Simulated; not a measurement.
Species: Pr IV. Configuration: [Xe] 4f1 5f1 (not the ground configuration). Calculated with a radial shooting solver on a logarithmic mesh with Libxc functionals: Dirac Kohn-Sham, Wu-Cohen GGA, spin-unpolarised, spherical densities, point nucleus; open shells fill j = l - 1/2 first.

Normalised radial functions P(r) = r R(r) (large component), r in bohr:

r	5p1/2	5f7/2
0.0009916	0.0022	0.0000
0.001355	0.0033	0.0000
0.001836	0.0048	0.0000
0.002508	0.0072	0.0000
0.003399	0.0108	0.0000
0.004607	0.0166	0.0000
0.006294	0.0259	0.0000
0.00853	0.0400	0.0000
0.01165	0.0618	0.0000
0.01579	0.0924	0.0000
0.02158	0.1340	0.0001
0.02924	0.1807	0.0002
0.03995	0.2212	0.0006
0.05414	0.2265	0.0017
0.07338	0.1617	0.0045
0.1002	0.0000	0.0114
0.1359	-0.2093	0.0259
0.1856	-0.3349	0.0538
0.2515	-0.2034	0.0969
0.3436	0.1846	0.1526
0.4657	0.4895	0.1992
0.6363	0.3217	0.2084
0.8623	-0.2826	0.1556
1.169	-0.8309	0.0380
1.597	-0.9042	-0.1369
2.164	-0.5687	-0.3259
2.956	-0.2030	-0.4765
4.006	-0.0404	-0.5263
5.473	-0.0035	-0.3984
7.418	-0.0001	-0.1798
10.13	0.0000	-0.0396
13.73	0.0000	-0.0036

5p1/2: eigenvalue -56.727 eV, 3 radial nodes at r = 0.100, 0.300, 0.758 bohr, <r> = 1.57 bohr, 90 % of the charge inside 2.26 bohr. 5f7/2 (empty): eigenvalue -11.691 eV, 1 radial node at r = 1.26 bohr, <r> = 4.23 bohr, 90 % of the charge inside 6.22 bohr.

Cost: the run behind this took 0.23 s on one thread (processor not recorded).
